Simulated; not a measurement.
Reactions of C$_{2}$H$_{8}$FNSi (`NCC[SiH2]F`).

Calculated with an electronic-structure code (gas phase, PBE0-D4/def2-TZVP geometries, no zero-point term in ΔE). CCSD(T)/CBS adds triple-zeta CCSD(T) − MP2 to the extrapolated MP2 energy (def2 sets, frozen cores). This one scheme is used for every species, atoms too. Open shells (•) are unrestricted, without spin–orbit coupling. Spin–orbit coupling would lower the free atoms: a little for C, F, Si. Bonds to Se are less sure, by a few kJ/mol each and by 10 to 20 or more in all where they break to atoms, as the def2 sets lack core-valence functions. Scalar relativity is left out up to krypton. One conformer a species, not always the lowest.

Q: Order these by ΔE at CCSD(T)/CBS, lowest first. (Best estimate.)
A. `NCC[SiH2]F` → `[CH2]` (triplet) + `NC[SiH2]F`
B. `NCC[SiH2]F` + `[SiH3][SeH]` → `NC[Se][SiH3]` + `C[SiH2]F`
C. `NCC[SiH2]F` + `N=CF` → `F/C=N/[SiH2]F` + `CCN`
D. `NCC[SiH2]F` → `C[SiH2]C(N)F`
E. `NCC[SiH2]F` → 2 C• + F• + 8 H• + N• + Si•
F. `NCC[SiH2]F` + NH₃ → `NCC[SiH2]N` + H–F
G. `NCC[SiH2]F` → `CCN` + `F[SiH]`
H. `NCC[SiH2]F` + H₂ → `CCN` + `F[SiH3]`

A: C (-66.2 kJ/mol), H (-18.3 kJ/mol), B (-8.9 kJ/mol), F (+89.8 kJ/mol), D (+161.7 kJ/mol), G (+203.0 kJ/mol), A (+449.1 kJ/mol), E (+4800.4 kJ/mol).

Largest T1 diagnostic: 0.015, for `F[SiH]`.

Wall-clock times of runs on species here (2 to 15 atoms): PBE0-D4/def2-TZVP relaxation (16 runs), 0.15 to 45 s each; PBE0-D4/def2-TZVP vibrational analysis (14 runs), 0.15 s to 2.9 min each. They ran on 2 to 4 threads of various AMD EPYC and Arm Neoverse processors (where recorded). Some hosts were shared with other jobs. The program was a development build.
